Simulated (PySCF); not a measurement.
A series of related molecules.

All values: CAM-B3LYP/def2-SVPD (PySCF) at PBE0-D3(BJ)/def2-SVP geometries, gas phase, one conformer each. Core orbitals are frozen in the response; Δα² is half the sum of the squared differences of the principal polarisabilities. Atoms past krypton carry effective core potentials. The calculation is non-relativistic apart from the core potentials, for bromine too.

Question: Rank by HOMO energy, highest first.
A. PdCp(CN)(PH3), `N#[C][Pd+]1234(<-[PH3])<-[cH]5[cH]->1[cH]->2[cH-]->3[cH]->45`
B. PdCp(SMe)(PH3), `C[S][Pd+]1234(<-[PH3])<-[cH]5[cH]->1[cH]->2[cH-]->3[cH]->45`
C. PdCpBr(PH3), `[PH3]->[Pd+]1234([Br])<-[cH]5[cH]->1[cH]->2[cH-]->3[cH]->45`
D. PdCpH(PH3), `[H][Pd+]1234(<-[PH3])<-[cH]5[cH]->1[cH]->2[cH-]->3[cH]->45`

Answer: D (-6.70 eV), B (-6.88 eV), C (-7.03 eV), A (-7.39 eV).

Question: Rank by mean static polarisability, lowest first.
A. PdCpBr(PH3), `[PH3]->[Pd+]1234([Br])<-[cH]5[cH]->1[cH]->2[cH-]->3[cH]->45`
B. PdCp(CN)(PH3), `N#[C][Pd+]1234(<-[PH3])<-[cH]5[cH]->1[cH]->2[cH-]->3[cH]->45`
C. PdCpH(PH3), `[H][Pd+]1234(<-[PH3])<-[cH]5[cH]->1[cH]->2[cH-]->3[cH]->45`
D. PdCp(SMe)(PH3), `C[S][Pd+]1234(<-[PH3])<-[cH]5[cH]->1[cH]->2[cH-]->3[cH]->45`

Answer: C (17.58 Å³), B (19.21 Å³), A (21.00 Å³), D (23.17 Å³).

All values together:

```json
{"SMILES": "C[S][Pd+]1234(<-[PH3])<-[cH]5[cH]->1[cH]->2[cH-]->3[cH]->45", "formula": "C6H11PPdS", "μ (D)": "3.08", "HOMO (eV)": "-6.88", "LUMO (eV)": "-0.91", "α (Å³)": "23.17", "Δα (Å³)": "9.70", "electrons": "124", "α per electron (Å³)": "0.187", "ΔSCF removal energy (eV)": "–"}
{"SMILES": "N#[C][Pd+]1234(<-[PH3])<-[cH]5[cH]->1[cH]->2[cH-]->3[cH]->45", "formula": "C6H8NPPd", "μ (D)": "6.77", "HOMO (eV)": "-7.39", "LUMO (eV)": "-1.10", "α (Å³)": "19.21", "Δα (Å³)": "8.23", "electrons": "112", "α per electron (Å³)": "0.171", "ΔSCF removal energy (eV)": "–"}
{"SMILES": "[H][Pd+]1234(<-[PH3])<-[cH]5[cH]->1[cH]->2[cH-]->3[cH]->45", "formula": "C5H9PPd", "μ (D)": "2.87", "HOMO (eV)": "-6.70", "LUMO (eV)": "-0.26", "α (Å³)": "17.58", "Δα (Å³)": "7.92", "electrons": "100", "α per electron (Å³)": "0.176", "ΔSCF removal energy (eV)": "7.21"}
{"SMILES": "[PH3]->[Pd+]1234([Br])<-[cH]5[cH]->1[cH]->2[cH-]->3[cH]->45", "formula": "C5H8BrPPd", "μ (D)": "4.87", "HOMO (eV)": "-7.03", "LUMO (eV)": "-1.42", "α (Å³)": "21.00", "Δα (Å³)": "9.44", "electrons": "134", "α per electron (Å³)": "0.157", "ΔSCF removal energy (eV)": "7.51"}
{"SMILES": "[PH3]->[Pd+]1234([I])<-[cH]5[cH]->1[cH]->2[cH-]->3[cH]->45", "formula": "C5H8IPPd", "μ (D)": "4.96", "HOMO (eV)": "-6.93", "LUMO (eV)": "-1.52", "α (Å³)": "23.37", "Δα (Å³)": "10.74", "electrons": "152", "α per electron (Å³)": "0.154", "ΔSCF removal energy (eV)": "7.42"}
```

Conformers: `C[S][Pd+]1234(<-[PH3])<-[cH]5[cH]->1[cH]->2[cH-]->3[cH]->45` (singlet state); `N#[C][Pd+]1234(<-[PH3])<-[cH]5[cH]->1[cH]->2[cH-]->3[cH]->45` (singlet state); `[H][Pd+]1234(<-[PH3])<-[cH]5[cH]->1[cH]->2[cH-]->3[cH]->45` (singlet state); `[PH3]->[Pd+]1234([Br])<-[cH]5[cH]->1[cH]->2[cH-]->3[cH]->45` (singlet state); `[PH3]->[Pd+]1234([I])<-[cH]5[cH]->1[cH]->2[cH-]->3[cH]->45` (singlet state).

A dash marks a removal energy that wasn't run or isn't settled.

Time and hardware: 5 timed runs behind this (TDDFT CAM-B3LYP/def2-SVPD; inputs of 16 to 20 atoms) took 2.4 to 18 min of wall time each (median 7.6 min), on one thread of various Arm Neoverse and Intel Xeon processors. The hosts were shared, so the times are rough.
